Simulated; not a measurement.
# What each rung costs, and what it gives

Saddle point of C2H10AlN, closed shell (C₂H₇N (CNC) + AlH₃ → C₂H₈AlN ([CH3][N]([CH3])[AlH2]) + H₂; bonds formed: H2–H5; dative contacts that become bonds: Al1–N6; bonds broken: Al1–H2, H5–N6), PBE0-D4/def2-TZVP structure:

```xyz
14
angstrom
Al -0.2760 -1.7014 0.3225
H -1.9854 -1.0638 0.0998
H -0.0040 -2.6637 -0.9074
H -0.1577 -2.1153 1.8480
H -1.3588 -0.3302 -0.0168
N 0.0223 0.1357 -0.0286
C 0.3182 1.0618 1.0412
C 0.4718 0.5915 -1.3246
H 1.3989 1.1695 1.2045
H -0.0851 2.0592 0.8265
H -0.1232 0.7135 1.9779
H 0.1481 -0.1029 -2.1044
H 1.5675 0.6632 -1.3777
H 0.0633 1.5829 -1.5611
```

Barriers are electronic and count from the start structure reached by relaxing down the imaginary mode.

Computed with an electronic-structure code (basis: as named in each row); correlated methods freeze the cores. B3LYP uses VWN-RPA correlation. Extrapolation: Hartree–Fock as exp(−7.88 √X), correlation as X^−2.97.

Times are rough, for one single point on 4 threads of a shared host (Intel Xeon Platinum 8488C).

The estimate by CCSD(T) at an estimated basis limit (MP2 extrapolated from triple and quadruple zeta, plus CCSD(T) − MP2 in triple zeta) is 1.541 eV.

```csv
method,basis,time (s),barrier (eV),method less estimate
HF,STO-3G,under 1,2.356,0.815
PBE-D4,STO-3G,under 1,1.271,-0.270
SPW92,def2-SVP,under 1,1.124,-0.417
B3LYP-D4,6-31G,under 1,1.730,0.189
PBE-D4,def2-SVP,under 1,1.220,-0.321
PBE0-D4,def2-SVP,under 1,1.396,-0.146
SPW92,def2-TZVPP,1,1.133,-0.409
PBE-D4,def2-TZVPP,2,1.229,-0.312
BLYP-D4,def2-TZVPP,2,1.288,-0.254
BHLYP-D4,def2-TZVPP,2,1.631,0.090
B3LYP-D4,def2-TZVPP,2,1.422,-0.119
PBE0-D4,def2-TZVPP,2,1.401,-0.140
CAM-B3LYP-D4,def2-TZVPP,2,1.506,-0.036
wB97M-V,def2-SVP,2,1.500,-0.042
r2SCAN-D4,def2-TZVPP,2,1.329,-0.212
r2SCAN0-D4,def2-TZVPP,3,1.459,-0.082
CCSD(T),def2-SVP,3,1.623,0.081
RPA on PBE,def2-TZVPP,4,1.556,0.014
B2PLYP,def2-TZVPP,4,1.468,-0.073
PBE-QIDH,def2-TZVPP,4,1.511,-0.030
B97M-V,def2-TZVPP,6,1.510,-0.032
wB97X-V,def2-TZVPP,6,1.560,0.019
wB97M-V,def2-TZVPP,6,1.538,-0.004
MP2,def2-QZVPP,21,1.454,-0.088
CCSD(T),def2-TZVPP,83,1.570,0.028
```

All methods are single points on the PBE0-D4 structures.

No T1 diagnostic of these runs exceeds 0.013.

The step is the kind of exchange with an N–H group that builds nitride films in atomic layer and chemical vapour deposition.

Labels in which every atom is bracketed show which atoms are joined, not bond orders.
